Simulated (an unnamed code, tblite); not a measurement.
Removing and adding an electron: Ni(dadMe)(CCH)2 (C₈H₁₀N₂Ni). The state is a singlet with charge 0. Geometry: PBE0-D4/def2-SVP. The unnamed code, gas phase; energy differences of separate SCF runs; the oxidised species was run as a doublet alone; the reduced species was run as a doublet alone.

```csv
atom,x (Å),y (Å),z (Å)
Ni1,0.027,-0.539,0.273
N2,-0.410,1.302,0.711
C3,-0.824,1.789,1.999
C4,-0.304,2.103,-0.288
C5,0.122,1.490,-1.537
N6,0.331,0.224,-1.486
C7,0.754,-0.495,-2.658
H8,-1.724,1.240,2.311
H9,-1.013,2.875,1.991
H10,-0.053,1.532,2.738
H11,-0.514,3.178,-0.211
H12,0.249,2.077,-2.457
H13,0.858,0.164,-3.534
H14,1.704,-1.001,-2.436
H15,0.034,-1.300,-2.858
C16,0.440,-2.245,-0.203
C17,0.728,-3.370,-0.589
H18,0.976,-4.367,-0.904
C19,-0.264,-1.189,1.947
C20,-0.471,-1.560,3.094
H21,-0.646,-1.911,4.095
```

The xTB rows come from tblite.

Estimate orbital energies and vertical ionisation energies and electron affinities at: GFN1-xTB; GFN2-xTB; PBE-D4/def2-TZVP; r2SCAN-D4/def2-TZVP; PBE0-D4/def2-TZVP.


```
              level  −HOMO (eV)  vertical IE (eV)  −LUMO (eV)  vertical EA (eV)  HOMO–LUMO gap (eV)  IE − EA (eV)                                                                remarks
           GFN1-xTB       10.22             12.99        9.36              6.72                0.85          6.27                                                                      –
           GFN2-xTB        9.36             12.15        8.62              5.97                0.74          6.18                                                                      –
   PBE-D4/def2-TZVP        4.85              7.37        3.81              1.49                1.03          5.88  HOMO above zero (-1 doublet), restricted SCF unstable in HF (singlet)
r2SCAN-D4/def2-TZVP        5.01              7.35        3.81              1.57                1.20          5.78  HOMO above zero (-1 doublet), restricted SCF unstable in HF (singlet)
  PBE0-D4/def2-TZVP        6.09              7.52        3.20              1.72                2.89          5.81                                restricted SCF unstable in HF (singlet)
```

Relaxing the oxidised species (PBE0-D4/def2-SVP) changes its energy by -2.64 eV at PBE0-D4/def2-TZVP, so the adiabatic ionisation energy to this nearest minimum is 4.88 eV. On the way the bond Ni1–C19 breaks and Ni1–C17 forms and C16–C19 forms. At PBE-D4/def2-TZVP it is 5.37 eV.  Relaxing the reduced species (PBE0-D4/def2-SVP) changes its energy by -0.16 eV at PBE0-D4/def2-TZVP, so the adiabatic electron affinity to this nearest minimum is 1.87 eV. At PBE-D4/def2-TZVP it is 1.70 eV.     A HOMO above zero means that the electron is unbound at that level or that self-interaction error raises the level; the energy of removing that electron tells which. Raw xTB energy differences between charge states are shifted by several eV; the methods need an empirical correction for them. Sets without diffuse functions give affinities that are too small.

Wall time of the runs with 21 atoms in the input: PBE-D4/def2-TZVP single point in the unnamed code (3 runs), 3.2 to 9 s each on 4 threads; r2SCAN-D4/def2-TZVP single point in the unnamed code (3 runs), 6.5 to 17 s each on 4 threads; PBE0-D4/def2-TZVP single point in the unnamed code (5 runs), 11 s to 3.8 min each on 4 threads. They ran on AMD EPYC 9R45. The hosts were shared, and the unnamed code was a development build.
